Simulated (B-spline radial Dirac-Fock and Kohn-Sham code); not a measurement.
The free seaborgium atom: differential elastic cross section for positrons at 111 keV

Level of theory: relativistic (Dirac) partial waves in the static field of the Dirac-Fock atom, without polarisation or absorption potentials; a radial finite-basis atomic code.

Input of the calculation (task.json; shells as n, l, electrons):

```json
{"items": [{
  "Z": 106,
  "q": 0,
  "cfg": [[1, 0, 2], [2, 0, 2], [2, 1, 6], [3, 0, 2], [3, 1, 6], [3, 2, 10], [4, 0, 2], [4, 1, 6], [4, 2, 10], [4, 3, 14], [5, 0, 2], [5, 1, 6], [5, 2, 10], [5, 3, 14], [6, 0, 2], [6, 1, 6], [6, 2, 4], [7, 0, 2]],
  "A": 269,
  "rrms": 5.9666,
  "do": "elastic",
  "energies": [[111000.0, 1]],
  "theta": [0, 1, 2, 3, 5, 7, 10, 15, 20, 25, 30, 40, 50, 60, 70, 80, 90, 100, 110, 120, 130, 140, 150, 160, 170, 180]
}]}
```

Run with: `python xray2_run.py task.json out`

```
θ (°)  dσ/dΩ (a₀²/sr)  Sherman function
    0             968             0.000
    1             211             0.000
    2            47.3             0.000
    3            15.2             0.000
    5            3.10             0.000
    7            1.05             0.001
   10           0.317             0.001
   15          0.0806             0.002
   20          0.0293             0.003
   25          0.0130             0.004
   30         0.00669             0.005
   40         0.00234             0.008
   50         0.00103             0.011
   60        0.000533             0.014
   70        0.000307             0.016
   80        0.000194             0.018
   90        0.000132             0.019
  100        9.49e-05             0.019
  110        7.20e-05             0.019
  120        5.72e-05             0.018
  130        4.74e-05             0.016
  140        4.08e-05             0.014
  150        3.64e-05             0.011
  160        3.36e-05             0.008
  170        3.20e-05             0.004
  180        3.15e-05             0.000
```

The total elastic cross section is 1.03 a₀², the first transport cross section 0.00453 a₀² and the second, weighted with (3/2) sin²θ, 0.0112 a₀². The mean deflection is ⟨1 − cos θ⟩ = 0.00441, and 0.040 % of the collisions scatter beyond 90°.

Phase shifts modulo π (rad) for κ = −1 to −5: -0.916, -0.078, 0.423, 0.771, 1.033.
